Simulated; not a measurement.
Isoelectronic series with 74 electrons, each ion in its NIST ground configuration. All-electron calculation, scalar-relativistic Kohn-Sham, PBE, spin-polarised, spherical densities, point nucleus; open shells are filled with parallel spins first (spin-orbit coupling, left out, can overturn this in heavy ions). Program: a radial shooting solver on a logarithmic mesh with Libxc functionals. Total energies (hartree) and mean radii <r> (bohr) (* marks an orbital that is empty in some or all of the ions):

ion        configuration  E (hartree)  6s down*   5d up  6s up*
W      [Xe] 4f14 5d4 6s2  -16142.5993     3.331   2.035   3.103
Ir3+       [Xe] 4f14 5d6  -17825.5340     2.428   1.538   2.371
Hg6+       [Xe] 4f14 5d6  -19613.2571     1.952   1.260   1.926
Bi9+       [Xe] 4f14 5d6  -21508.2742     1.664   1.090   1.649
Rn12+      [Xe] 4f14 5d6  -23513.9605     1.462  0.9696   1.452
Ac15+      [Xe] 4f14 5d6  -25634.3058     1.310  0.8774   1.302
U18+       [Xe] 4f14 5d6  -27873.9590     1.189  0.8035   1.183
Am21+      [Xe] 4f14 5d6  -30238.3343     1.089  0.7425   1.084
Cf24+      [Xe] 4f14 5d6  -32733.7720     1.005  0.6909   1.001
Md27+      [Xe] 4f14 5d6  -35367.7635    0.9326  0.6466  0.9293
Rf30+      [Xe] 4f14 5d6  -38149.2683    0.8694  0.6079  0.8667
Bh33+      [Xe] 4f14 5d6  -41089.1646    0.8135  0.5739  0.8111
Ds36+      [Xe] 4f14 5d6  -44200.9102    0.7634  0.5436  0.7613

5d up drops below 6s up between W and Ir3+.

Cost: 13 timed runs behind this took 0.3 to 0.34 s of wall time each (median 0.31 s), on one thread (processor not recorded).
